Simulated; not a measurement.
A set of 12 reactions (redistribution), with CCSD(T)/CBS values in kJ/mol:

```csv
reaction,ΔE
`CB(Cl)OC(C)=O` + `CN[SiH2]Cl` → `CNB(C)Cl` + `CC(=O)O[SiH2]Cl`,-61.1
`OB[SiH2][AlH2]` + `[AlH2][SiH2]C[SiH3]` → `[AlH2][SiH2]BC[SiH3]` + `O[SiH2][AlH2]`,46.9
`[CH3][SnH2][F]` + `C[Si](C)(C)[GaH2]` → `[CH3][SnH2][GaH2]` + `C[Si](C)(C)F`,-138.6
`[SiH3][GeH2][SH]` + `[SiH3][GeH2][SiH2][SiH2][GeH3]` → `[SiH3][GeH2][SiH2][GeH2][SiH3]` + `S[SiH2][GeH3]`,-26.8
`O[CH2][Al]([F])[Cl]` + `FC(F)(F)C1=CC(C(F)(F)F)=[O+][In-]([F])([F])[O]1` → `FC(F)(F)C1=CC(C(F)(F)F)=[O+][Al-]([F])([Cl])[O]1` + `O[CH2][In]([F])[F]`,-129.3
`F[SiH](F)F` + `CBBN` → `CB[Si](F)(F)F` + `BN`,-5.8
`[CH3][AlH][BH]N` + `BC[SiH2]F` → `BCBN` + `[CH3][AlH][SiH2]F`,-21.8
`C[Te]BF` + `CBN(C)C` → `CN(C)BF` + `CB[Te]C`,-21.5
`C=C[Si](N)(N)Cl` + `[NH2][Ga]([NH2])[F]` → `C=C[Si](N)(N)F` + `[NH2][Ga]([NH2])[Cl]`,-81.5
`[CH3][SnH2][F]` + `C#C[Si](F)(Cl)Cl` → `C#[C][SnH]([CH3])[F]` + `F[SiH](Cl)Cl`,10.6
`[SH][GaH][SH]` + `[CH3][InH][CH2][SiH3]` → `[SiH3][CH2][GaH][SH]` + `[CH3][InH][SH]`,-24.3
`[GeH3][GeH2][SiH2][GeH2][GeH3]` + `S[SiH2][GeH3]` → `[GeH3][SiH2][GeH2][SiH2][GeH2][GeH3]` + `[SH][GeH3]`,18.8
```

Program: an electronic-structure code. Geometries: PBE0-D4/def2-TZVP. ΔE: electronic, gas phase. CCSD(T)/CBS is the MP2 limit (def2-TZVPP, def2-QZVPP) plus CCSD(T) − MP2 in def2-TZVPP, frozen cores. This one scheme is used for every species. Functionals use def2-TZVPP. def2 core potentials past Kr. For Ga, Ge, In, Sn, Te outer-core shells are correlated without core-valence functions, which leaves a few kJ/mol of doubt a bond. Scalar relativity is left out up to krypton. One conformer a species, not always the lowest.

Question: Give the mean, mean absolute and largest difference (level minus CCSD(T)/CBS, kJ/mol) for: PBE-D4, ωB97M-V, B2PLYP, PBE, r2SCAN, PBE0, HF/def2-TZVPP, SCS-MP2/def2-TZVPP, CCSD/def2-TZVPP, CCSD(T)/def2-TZVPP, MP2/def2-QZVPP, SCS-MP2/def2-QZVPP, MP2/CBS(def2), CCSD/CBS(def2). (An estimate is asked.)

Answer: the program gave:
| level | mean | mean absolute | largest |
| --- | --- | --- | --- |
| PBE-D4 | 1.8 | 8.0 | -20.6 |
| ωB97M-V | 0.6 | 2.9 | -8.8 |
| B2PLYP | -0.6 | 2.9 | -12.3 |
| PBE | 1.8 | 6.9 | -19.0 |
| r2SCAN | -0.4 | 4.5 | -23.9 |
| PBE0 | 0.5 | 4.4 | -14.8 |
| HF/def2-TZVPP | -2.6 | 7.0 | -21.7 |
| SCS-MP2/def2-TZVPP | -0.2 | 2.2 | -5.3 |
| CCSD/def2-TZVPP | -0.8 | 2.1 | -6.2 |
| CCSD(T)/def2-TZVPP | 0.0 | 1.9 | -4.6 |
| MP2/def2-QZVPP | -0.5 | 2.3 | -7.0 |
| SCS-MP2/def2-QZVPP | -0.1 | 1.7 | -5.4 |
| MP2/CBS(def2) | -0.6 | 2.3 | -5.0 |
| CCSD/CBS(def2) | -0.8 | 1.3 | -4.2 |

The largest T1 diagnostic in the set is 0.016, for `FC(F)(F)C1=CC(C(F)(F)F)=[O+][In-]([F])([F])[O]1` (customary mark 0.02).

CCSD(T)/CBS is a level of theory with its own doubt, and the functionals carry their triple-zeta basis error, so these figures describe this set and don't rank the functionals.

Wall times of runs on species here (5 to 20 atoms): PBE-D4/def2-TZVPP single point (46 runs), 0.7 to 8.5 s each on 2 to 11 threads, plus one NVIDIA H100 GPU for 10 of the runs; wB97M-V/def2-TZVPP single point (46 runs), 2.2 to 31 s each on 2 to 11 threads, plus one NVIDIA H100 GPU for 10 of the runs; MP2/def2-QZVPP single point (44 runs), 3.2 to 52 s each on 2 to 11 threads, plus one NVIDIA H100 GPU for 12 of the runs; PBE0-D4/def2-TZVP vibrational analysis (31 runs), 9 s to 4.4 min each on 2 to 4 threads, plus one NVIDIA H100 GPU for 2 of the runs. They ran on various AMD EPYC, Arm Neoverse and Intel Xeon processors (where recorded). Some hosts and some GPUs were shared, so the times are rough. The program was a development build.
